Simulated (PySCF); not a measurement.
Excitation energy of Md(2+) by level of theory

Md(2+) [Rn] 5f13 (2F) → Md(2+) [Rn] 5f12 7s1 (high-spin determinant), as a difference of total energies. Computed with PySCF 2.14 in cc-pVDZ-X2C (9s8p6d4f1g, 100 functions), with the spin-free X2C one-electron Hamiltonian (Gaussian nucleus). Correlated levels: valence: [Xe] 4f14 5d10 frozen. The calculations carry no spin-orbit coupling.

```tsv
method	excitation energy (eV)
UHF	3.148
MP2 (valence)	5.661
SCS-MP2 (valence)	5.440
CCSD (valence)	4.821
CCSD(T) (valence)	4.907
```

Question: How much does correlation contribute at CCSD(T) (valence)?

Answer: 4.907 − (3.148) = 1.759 eV, measured against UHF.

A first-order spin-orbit estimate (lowest level to lowest level, LS coupling) adds -0.718 eV.

The basis was made for the ground configuration and has no added diffuse functions, so the excitation energy can come out too high.

One determinant can mix LS terms or lose the atom's symmetry, so its energy needn't be that of a pure term.
